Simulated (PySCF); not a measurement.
Correlation energy of At²⁺ (astatine, charge +2)

[Xe] 4f14 5d10 6s2 6p2 6d1, one real determinant (an excited configuration). Calculation: PySCF 2.14, in aug-cc-pVQZ-PP with ECP60MDF; scalar relativity through the core potential. Frozen: 5s2 5p6 5d10; 5 electrons correlated.

MP2 pair energies summed by pair of shells (mhartree):

| pair | energy | share (%) |
| --- | --- | --- |
| 6s-6p | -26.96 | 40.5 |
| 6s-6d | -14.76 | 22.2 |
| 6s-6s | -12.11 | 18.2 |
| 6p-6d | -8.51 | 12.8 |
| 6p-6p | -4.23 | 6.4 |

Total MP2 correlation energy: -66.58 mhartree.

Same-spin part -18.61 and opposite-spin part -47.97 mhartree; SCS-MP2 scales them by 1/3 and 6/5 to -63.77 mhartree.

The reference is one real determinant that mixes LS terms of this configuration.

Spin-orbit coupling is strong in this species, so the high-spin LS determinant is a model state.
